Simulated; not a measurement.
`COB(S)Cl` + `[SH][SnH2][SeH]` → `COB(S)S` + `[Cl][SnH2][SeH]`  (redistribution)

Gas-phase electronic energies from the program, PBE0-D4/def2-TZVP geometries. CCSD(T)/CBS is the MP2 limit (def2-TZVPP, def2-QZVPP) plus CCSD(T) − MP2 in def2-TZVPP, frozen cores. This one scheme is used for every species. DFT in def2-TZVPP. B3LYP here is the variant with VWN-RPA as its local correlation; programs differ in this. Elements past krypton have def2 core potentials. For Se, Sn outer-core shells are correlated without core-valence functions, which leaves a few kJ/mol of doubt a bond. Scalar relativity is left out up to krypton. One conformer a species, not always the lowest.

`COB(S)Cl`:

Cartesian coordinates in Å:
```
C -0.020 -0.367 -1.365
O -0.467 -0.216 -0.027
B 0.265 0.364 0.935
S -0.369 0.521 2.617
Cl 1.884 1.009 0.623
H 0.884 -0.977 -1.405
H -0.819 -0.862 -1.914
H 0.187 0.605 -1.817
H -1.544 -0.076 2.353
```

`[SH][SnH2][SeH]`:

Z-matrix (Å, degrees):
```
Sn
Se 1 2.531
S 1 2.401 2 110.7
H 1 1.704 2 107.5 3 120.9
H 1 1.701 2 109.5 3 -114.8
H 2 1.469 1 91.2 3 -105.8
H 3 1.343 1 93.5 2 57.1
```

`COB(S)S`:

```xyz
10

C     0.960    1.315   -0.010
O     0.469    0.153   -0.650
B    -0.441   -0.656   -0.065
S    -1.085   -0.283    1.598
S    -1.023   -2.128   -0.951
H     1.467    1.060    0.926
H     1.673    1.785   -0.686
H     0.149    2.017    0.202
H    -1.901   -1.345    1.678
H    -0.269   -1.919   -2.043
```

`[Cl][SnH2][SeH]`:

```xyz
6

Cl   -1.288   -1.073   -1.725
Sn    0.389   -0.384   -0.256
Se   -0.658    0.611    1.801
H     1.230   -1.785    0.209
H     1.290    0.772   -1.117
H    -0.964    1.859    1.088
```

| level | ΔE (eV) |
| --- | --- |
| r2SCAN-D4 | -0.10 |
| B3LYP-D4 | -0.09 |
| ωB97M-V | -0.08 |
| CCSD(T)/def2-TZVPP | -0.07 |

(1) What does CCSD(T)/CBS give? (Estimate.)

Largest T1 diagnostic among the species: 0.013.

## Answers

(1) Computed: -0.09 eV. The listed levels differ from it by -0.01, 0.00, 0.01, 0.02 eV.

In def2-TZVPP, CCSD(T) changes the Hartree–Fock value by +0.05 eV (the triples alone add +0.00 eV) and MP2 changes it by +0.06 eV.

CCSD(T)/CBS has its own doubt, a few kJ/mol and more with outer-core shells, so smaller differences from it don't rank the levels.

Wall-clock times of runs on species here (6 to 10 atoms): PBE0-D4/def2-TZVPP single point (4 runs), 2.9 to 4.1 s each on 2 to 4 threads; B3LYP-D4/def2-TZVPP single point (4 runs), 4.4 to 6.5 s each on 2 to 4 threads; wB97M-V/def2-TZVPP single point (4 runs), 11 to 14 s each on 2 to 4 threads; MP2/def2-QZVPP single point (2 runs), 17 to 22 s each on 2 to 4 threads; CCSD(T)/def2-TZVPP single point (4 runs), 3.9 s to 1.8 min each on 2 to 4 threads, plus one NVIDIA H100 GPU for 2 of the runs; PBE0-D4/def2-TZVP vibrational analysis (2 runs), 1.7 to 1.8 min each on 2 to 4 threads. The processor was AMD EPYC 7R13 (where recorded). Some hosts and some GPUs were shared, so the times are rough. The program was a development build.
